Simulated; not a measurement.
One change: `[CH3][GeH2]/[N]=C\O` becomes `O/C=[N]/[GaH2]`.

PBE0-D4/def2-TZVP geometries, multiplicity 1. Each molecule was computed in one conformer, which needn't be the lowest.

Scalar relativity is left out up to krypton.

```
                                        property  `[CH3][GeH2]/[N]=C\O`
             HOMO energy (B3LYP/def2-TZVPP) / eV                  -7.11
  size of the dipole moment (PBE/def2-TZVPP) / D                   1.47
           LUMO energy (ωB97M-V/def2-TZVPP) / eV                   2.17
               LUMO energy (PBE/def2-TZVPP) / eV                  -0.88
              HOMO energy (PBE0/def2-TZVPP) / eV                  -7.34
size of the dipole moment (B3LYP/def2-TZVPP) / D                   1.50
```

Q: What does the change do to each property? (Best estimate.)

A: the program gave:
```json
{"property": "HOMO energy (B3LYP/def2-TZVPP) / eV", "`O/C=[N]/[GaH2]`": "-7.07", "shift": "0.04"}
{"property": "size of the dipole moment (PBE/def2-TZVPP) / D", "`O/C=[N]/[GaH2]`": "0.09", "shift": "-1.38"}
{"property": "LUMO energy (ωB97M-V/def2-TZVPP) / eV", "`O/C=[N]/[GaH2]`": "0.48", "shift": "-1.69"}
{"property": "LUMO energy (PBE/def2-TZVPP) / eV", "`O/C=[N]/[GaH2]`": "-1.95", "shift": "-1.07"}
{"property": "HOMO energy (PBE0/def2-TZVPP) / eV", "`O/C=[N]/[GaH2]`": "-7.27", "shift": "0.07"}
{"property": "size of the dipole moment (B3LYP/def2-TZVPP) / D", "`O/C=[N]/[GaH2]`": "0.20", "shift": "-1.30"}
```

With PBE0 the HOMO rises by 0.07 eV and the LUMO falls by 1.34 eV, so the gap narrows by about 1.41 eV. PBE moves the HOMO by -0.07 eV and ωB97M-V by 0.08 eV. Dipoles are sizes alone; their direction can turn.

B3LYP here is the variant with VWN-RPA as its local correlation; programs differ in this.

Positive LUMOs are unbound, so they and the gaps depend on the basis.

Wall-clock times of runs on species here (8 to 12 atoms): PBE0-D4/def2-TZVPP single point (2 runs), 1.4 to 3.9 s each on 2 to 4 threads; B97M-V/def2-TZVPP single point, 3.6 s on 2 threads; wB97M-V/def2-TZVPP single point (2 runs), 4.6 to 15 s each on 2 to 4 threads; PBE0-D4/def2-TZVP relaxation (2 runs), 40 to 45 s each on 2 to 4 threads; PBE0-D4/def2-TZVP vibrational analysis, 52 s on 2 threads. They ran on AMD EPYC 9R45 or Arm Neoverse V1. The hosts were shared with other jobs. The program was a development build.
